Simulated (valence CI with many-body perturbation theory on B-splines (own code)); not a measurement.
Results of a calculation; reference values are marked as such.
# Run record, Og3+

Level of theory: valence CI with perturbative core correlation (CI+MBPT): five valence electrons over a frozen Dirac-Fock core [Rn] 5f14 6d10, a basis of 9 s, 9 p, 8 d, 6 f, 3 g, 1 h functions for each j, with the one-electron correlation potential Σ1 (screened to all orders), the two-electron term Σ2, the three-electron term Σ3, Breit, model QED; selected single and double excitations, second order for the rest, scaled by the run's own slope (own B-spline code, finite nucleus).

Command, and the settings that its task file holds:

```sh
python run_cv.py task.json out
```

```
atom Og  Z=118  mass_number=295  rms_radius_fm=6.1352
core [Rn] 5f14 6d10
valence 7s2 7p3
avg = 1
basis = M
breit = 1
cap = 40000
capref = 1200
cscale = 1
de = 0.0
dress = 0
eps = 2e-08
extrap = 1
h = 0.27
hh = 1
l2 = 3
lcore = 6
maxit = 60
n2 = 5
natural = 1
nlev = 45
nno = [5, 5, 5, 4, 2, 1]
nroot = 26
nsp = [4, 4, 3, 2, 1, 0]
pt2 = 1
qed = 1
rpa = 1
s1 = 1
s2 = 1
s3 = 1
screen = 1
tol = 2e-05
whole = 1
```

(1) Roughly how long does this run take on one core of Intel(R) Xeon(R) Processor @ 2.30GHz, and how much memory?

Log. The first blocks belong to the next ion, which gives the ionisation energy. Fields: 2J, parity (1 odd), roots, reference size, generating configurations, candidates as configurations/state functions, variational space P, stored matrix elements, Davidson steps; e2 is the range of second-order energies in hartree. The first line gives the box (bohr), its intervals, the orbitals and the steps of their self-consistent field. Window is the range of levels sought, series limit the energy at which the first omitted orbital would enter, core excitation an estimate of the first excitation out of the core, left out the lowest levels not solved, and shifts from estimates the range by which levels moved from their first estimate, all in cm⁻¹.

```
rmax 24.7 intervals 64 orbitals 63 references ['7s2 7p3'] scf 7 t 1.1
2J=0 par=0 roots 2 ref 24 generators 9 cand 13506/22964 P 2047/2935 nnz 1e+06 it 6
2J=0 par=0 roots 2 ref 24 generators 36 cand 34281/63794 P 4692/7396 nnz 2.9e+06 it 6
   second order: generators 93 cand 65520/137734 e2 -0.00014 -0.00006
reference levels 274, estimated 31, window 134808 1/cm; series limit 204800, core excitation 168510
2J=3 par=1 roots 4 ref 37 generators 17 cand 39551/326509 P 2018/7998 nnz 6e+06 it 5
2J=3 par=1 roots 4 ref 37 generators 60 cand 113294/1151596 P 6728/33846 nnz 7.6e+07 it 7
   second order: generators 189 cand 259591/4084443 e2 -0.00050 -0.00030
2J=1 par=0 roots 2 ref 27 generators 10 cand 21434/78962 P 3095/7997 nnz 5.6e+06 it 5
2J=1 par=0 roots 2 ref 27 generators 32 cand 60915/275006 P 5381/15135 nnz 1.2e+07 it 7
   second order: generators 105 cand 177623/1110428 e2 -0.00031 -0.00025
2J=5 par=1 roots 3 ref 32 generators 15 cand 38050/404232 P 1740/7999 nnz 6.1e+06 it 5
2J=5 par=1 roots 3 ref 32 generators 46 cand 96740/1271128 P 6193/36624 nnz 9.7e+07 it 7
   second order: generators 165 cand 244531/5076372 e2 -0.00060 -0.00034
2J=3 par=0 roots 2 ref 38 generators 11 cand 30818/233324 P 1957/7989 nnz 7.1e+06 it 5
2J=3 par=0 roots 2 ref 38 generators 33 cand 72759/639857 P 4515/21476 nnz 3.9e+07 it 8
   second order: generators 103 cand 183573/2649988 e2 -0.00042 -0.00033
2J=1 par=1 roots 3 ref 23 generators 12 cand 28659/120591 P 2831/7995 nnz 5.3e+06 it 5
2J=1 par=1 roots 3 ref 23 generators 50 cand 95527/523867 P 7449/23474 nnz 2.6e+07 it 7
   second order: generators 168 cand 249439/1821487 e2 -0.00051 -0.00022
2J=5 par=0 roots 2 ref 37 generators 12 cand 32524/332246 P 1710/7992 nnz 7.2e+06 it 6
2J=5 par=0 roots 2 ref 37 generators 34 cand 80223/1026800 P 4792/27397 nnz 6.2e+07 it 8
   second order: generators 107 cand 195966/4172164 e2 -0.00048 -0.00041
2J=7 par=1 roots 2 ref 22 generators 9 cand 25356/285445 P 1552/7999 nnz 9.2e+06 it 5
2J=7 par=1 roots 2 ref 22 generators 29 cand 69618/1028040 P 4230/25813 nnz 6.5e+07 it 6
   second order: generators 107 cand 203092/5047585 e2 -0.00055 -0.00036
left out: unestimated 198738, estimated 179018, shifts from estimates -109 to 0
operators 16.4
```

The Davidson iterations converged.

No measured levels were compared; by estimate levels hold to about 250 cm⁻¹ or 0.2 % of their energy and the worst to 1 %, as in measured heavy ions of charge 2 to 7. Core correlation moves these levels by up to 8600 cm⁻¹, and in measured spectra 5 to 20 % of such shifts remained as error; rates that hang on mixing are uncertain with them. The list stops below the first excitations out of the core. The start configuration was taken from a lighter ion of the sequence.

```yaml
Valence_energy: -13.15529 hartree
Ionisation_energy: 32.927 eV
Reference_configurations_for_the_orbitals: 7s2 7p3
Radial_orbitals: 63
Box_radius: 24.72 bohr
Largest_variational_space: 36624
Lowest_levels: (7s^2 7p1/2^2 7p3/2) J=3/2 0.0, (7s^2 7p1/2^2 8s) J=1/2 84561, (7s^2 7p1/2 7p3/2^2) J=3/2 91497, (7s^2 7p1/2 7p3/2^2) J=5/2 96793, (7s^2 7p1/2^2 7d3/2) J=3/2 99318, (7s^2 7p1/2 7p3/2^2) J=1/2 105595, (7s^2 7p1/2^2 7d5/2) J=5/2 107699, (7s^2 7p1/2^2 8p1/2) J=1/2 113754, (6f5/2 7s^2 7p1/2^2) J=5/2 122426, (6f7/2 7s^2 7p1/2^2) J=7/2 126491 cm⁻¹
```

Levels are named by their leading jj configuration (3d3/2^4 stands for four electrons in 3d with j = 3/2), which in mixed levels can hold well under half, so a name can repeat and another be missing.

Results:

(1) 3.8 min on 1 thread of Intel(R) Xeon(R) Processor @ 2.30GHz, with other jobs on the host, peak memory 1.5 GiB.
